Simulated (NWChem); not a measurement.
Everything below was run with NWChem. System: C2H5FO2Si, charge 1, spin multiplicity 2, at the geometry of a parent with another charge or spin, in a state set for the comparison that need not be this species' ground state. Its SCF solution wasn't tested for a lower state. Level: UMP2/def2-SVP, 10 core orbitals frozen.

Part of the output:

```
             Northwest Computational Chemistry Package (NWChem) 7.3.0
             --------------------------------------------------------

                                NWChem Input Module
                                -------------------

 Scaling coordinates for geometry "geometry" by  1.889725989
 (inverse scale =  0.529177249)

                             Geometry "geometry" -> ""
                             -------------------------

 Output coordinates in angstroms (scale by  1.889725989 to convert to a.u.)

  No.       Tag          Charge          X              Y              Z
 ---- ---------------- ---------- -------------- -------------- --------------
    1 O                    8.0000     3.34469900     0.21559100     0.04705100
    2 C                    6.0000     2.23232700     0.28563800     0.49639100
    3 C                    6.0000     0.98186900    -0.02300800    -0.31333800
    4 O                    8.0000    -0.15454700     0.09777300     0.50928600
    5 Si                  14.0000    -1.68644300    -0.44056900     0.19223900
    6 F                    9.0000    -2.34779800     0.43660600    -1.00421200
    7 H                    1.0000     2.01845200     0.59041100     1.55531800
    8 H                    1.0000     0.94495400     0.68262300    -1.16548200
    9 H                    1.0000     1.09065900    -1.03962400    -0.74066400
   10 H                    1.0000    -2.46670500    -0.22864400     1.42809900
   11 H                    1.0000    -1.65337300    -1.84894900    -0.27973400

 Effective nuclear repulsion energy (a.u.)     290.9851416534

            Nuclear Dipole moment (a.u.)
            ----------------------------
        X                 Y               Z
 ---------------- ---------------- ----------------
    -0.0000094486    -0.0000056692    -0.0000207870


 Summary of "ao basis" -> "" (spherical)
 ------------------------------------------------------------------------------
       Tag                 Description            Shells   Functions and Types
 ---------------- ------------------------------  ------  ---------------------
 *                          def2-svp                  on all atoms

 Summary of "ao basis" -> "ao basis" (spherical)
 ------------------------------------------------------------------------------
       Tag                 Description            Shells   Functions and Types
 ---------------- ------------------------------  ------  ---------------------
[...]
     2   0 2 0    -27.765868    -33.256520    -32.863752     38.354404
     2   0 1 1      1.072880      5.061054      5.563875     -9.552050
     2   0 0 2    -26.937443    -50.300538    -48.762467     72.125562

                   NWChem MP2 Semi-direct Energy/Gradient Module
                   ---------------------------------------------

  Basis functions       =    113
  Molecular orbitals    =    113
  Frozen core           =     10
  Frozen virtuals       =      0
  Active alpha occupied =     18
  Active beta occupied  =     17
  Active alpha virtual  =     85
  Active beta virtual   =     86
  Use MO symmetry       = F
  Use skeleton AO sym   = F

  AO/Fock/Back tols     =   1.0D-09  1.0D-09  1.0D-09

 GA uses MA = F    GA memory limited = T

 Available:
  local mem=  1.15D+08
 global mem=  1.31D+08
 local disk=  0.00D+00
  mp2_memr nvloc                    85
  nvloc new                    85
   1 passes of  18:        3145728                      65063                  29975022.
   1 passes of  18: M    114683649           G      131046462           F     111537921.

 Semi-direct pass number   1 of   1  for UHF alpha       at       21.6s
  vrange nnbf                  5758
  mp2_eaftype                   114  avail_ma_in_mb                   999
 EAF : mp2_eaftype filesize         114   14987511.
  mp2_eaf for mointskh                    114
Node 0 wrote     70.5 Mb in      0.0 s     Agg I/O rate:  1524.0 Mb/s
 Done moints_semi at       29.7s
  mp2_eaftype                   114  avail_ma_in_mb                   885
 EAF : mp2_eaftype filesize         114   14987511.
  mp2_eaf for kh                   114
 Done maket at       30.5s
 Done multipass loop at       30.5s

 GA uses MA = F    GA memory limited = T

 Available:
  local mem=  1.15D+08
 global mem=  1.31D+08
 local disk=  0.00D+00
  mp2_memr nvloc                    86
  nvloc new                    86
   1 passes of  17:        3145728                      63329                  28643773.
   1 passes of  17: M    114683649           G      131046462           F     111537921.

 Semi-direct pass number   1 of   1  for UHF beta        at       30.6s
  vrange nnbf                  5758
  mp2_eaftype                   109  avail_ma_in_mb                   999
 EAF : mp2_eaftype filesize         109   14321886.
  mp2_eaf for mointskh                    109
Node 0 wrote     67.3 Mb in      0.0 s     Agg I/O rate:  1657.7 Mb/s
 Done moints_semi at       38.4s
  mp2_eaftype                   109  avail_ma_in_mb                   890
 EAF : mp2_eaftype filesize         109   14321886.
  mp2_eaf for kh                   109
 Done maket at       39.2s
 Done multipass loop at       39.2s

          -------------------------------------------
          SCF energy                -616.137758585075
          Correlation energy          -0.853411693046
          Singlet pairs                0.000000000000
          Triplet pairs                0.000000000000
          Total MP2 energy          -616.991170278121
          -------------------------------------------

          ---------------------------------------------------
                    Spin Component Scaled (SCS) MP2
          Same spin pairs                     -0.214765444778
          Same spin scaling factor             0.333333333333
          Opposite spin pairs                 -0.638646248268
          Opposite spin scaling fact.          1.200000000000
          SCS-MP2 correlation energy          -0.837963979514
          Total SCS-MP2 energy              -616.975722564589
          ---------------------------------------------------

 -----------------------
 Performance information
 -----------------------

 Timer overhead =  2.27D-07 seconds/call

               Nr. of calls         CPU time (s)                 Wall time (s)                GFlops
             ---------------    -------------------     ------------------------------   -------------------
Name         Min   Avg   Max    Min     Avg     Max     Min     Avg     Max   Mx/calls   Min     Max     Sum
mp2: moin     2     2     2    16.     16.     16.      16.     16.     16.     7.9      0.0     0.0     0.0
mp2: make     2     2     2    1.6     1.6     1.6      1.6     1.6     1.6    0.82      0.0     0.0     0.0
mp2: tota     1     1     1    18.     18.     18.      18.     18.     18.     18.      0.0     0.0     0.0

 The average no. of pstat calls per process was 5.00D+00
 with a timing overhead of 1.13D-06s

 Task  times  cpu:       39.1s     wall:       39.1s

 Total times  cpu:       39.2s     wall:       39.2s
```

Question: Write an NWChem input that would produce this output.

Answer: Several could match; the one computed here: 
```
start mol
memory heap 200 mb stack 800 mb global 1000 mb
charge 1
geometry units angstroms nocenter noautoz noautosym
  O      3.344699     0.215591     0.047051
  C      2.232327     0.285638     0.496391
  C      0.981869    -0.023008    -0.313338
  O     -0.154547     0.097773     0.509286
  Si    -1.686443    -0.440569     0.192239
  F     -2.347798     0.436606    -1.004212
  H      2.018452     0.590411     1.555318
  H      0.944954     0.682623    -1.165482
  H      1.090659    -1.039624    -0.740664
  H     -2.466705    -0.228644     1.428099
  H     -1.653373    -1.848949    -0.279734
end
basis spherical
  * library def2-svp
end
scf
  uhf
  nopen 1
  maxiter 100
  thresh 1e-7
  semidirect memsize 60000000 filesize 0
  # guess.movecs holds the orbitals of an unrestricted PBE0 run
  vectors input guess.movecs output mol.movecs
end
mp2
  freeze core 10
end
task mp2 energy
```
